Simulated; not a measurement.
Ra II, configuration [Rn] 7s1. Calculated with a radial shooting solver on a logarithmic mesh with Libxc functionals: Dirac Kohn-Sham, PBEsol, spin-unpolarised, spherical densities, finite nucleus; Fermi nuclear charge, rms radius 5.7211 fm.

Spin-orbit splittings of the eigenvalues, e(l+1/2) - e(l-1/2), with zeta = 2 splitting/(2l+1) and mean radii in bohr:

shell,occ.,splitting (eV),zeta (eV),<r> j=l-1/2,<r> j=l+1/2
2p,6,3073,2049,0.04922,0.05890
3p,6,699.5,466.3,0.1481,0.1656
3d,10,145.1,58.05,0.1432,0.1484
4p,6,178.2,118.8,0.3430,0.3787
4d,10,33.11,13.24,0.3780,0.3889
4f,14,8.232,2.352,0.3851,0.3907
5p,6,39.18,26.12,0.7680,0.8495
5d,10,5.559,2.224,0.9793,1.010
6p,6,5.702,3.802,1.908,2.158

Time and hardware: the calculation behind this took 0.25 s (wall time) on one thread (processor not recorded).
